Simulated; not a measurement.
Born–Oppenheimer molecular dynamics of Cl₃GeHO (6 atoms, charge 0, multiplicity 1). It starts from a relaxed structure.

Method: RHF/def2-SVP.

```
ensemble        : NVT, Nosé–Hoover chain
time step       : 0.5 fs
steps asked     : 250
set temperature : 700 K
thermostat      : time constant 20 fs, chain length 5
seed            : 160299
```

First frame:

```xyz
6
Properties=species:S:1:pos:R:3
Ge -0.017 -0.029 -0.021
O -0.007 -0.082 1.705
H -0.836 -0.148 2.158
Cl 2.002 0.008 -0.658
Cl -1.037 1.709 -0.713
Cl -1.012 -1.740 -0.812
```

Task: What does the run give?

Result: The run went to its last step.

| Property | Result |
| --- | --- |
| steps done | 250 |
| time covered | 125 fs |
| mean temperature over the second half | 638 K |
| spread of the potential energy over the second half | 23.2 meV per atom |
| mean potential energy of the second half above the start | 48.3 meV per atom |

The conserved energy stayed within 1.8 meV per atom of its start (net change 0.4 meV per atom), so the integration is sound. A run of 0.12 ps of so small a system gives no equilibrium averages.

Task: What happens to the structure?

Result: The same pairs are bonded in the first frame and the last. Pairs count as bonded within 1.25 times the sum of covalent radii (0.12 Å more for H–H). This is one draw of velocities; another would differ in detail.

Task: How do temperature and energy run in time?

Result: 
| time (fs) | T (K) | potential energy less start (eV) | conserved less start (meV/atom) |
| --- | --- | --- | --- |
| 0 | 700 | 0.000 | 0.00 |
| 10 | 239 | 0.257 | 0.71 |
| 20 | 714 | 0.089 | 0.16 |
| 30 | 350 | 0.427 | 1.16 |
| 40 | 1171 | 0.160 | -0.02 |
| 50 | 457 | 0.581 | 1.20 |
| 60 | 911 | 0.349 | 0.99 |
| 70 | 718 | 0.403 | 0.13 |
| 80 | 740 | 0.382 | 1.09 |
| 90 | 769 | 0.315 | 0.47 |
| 100 | 690 | 0.280 | 1.04 |
| 110 | 586 | 0.139 | 0.04 |
| 120 | 307 | 0.186 | 0.79 |

Time of the run: 5.8 min on 2 threads of Arm Neoverse V2 (shared host), peak memory 0.24 GiB.
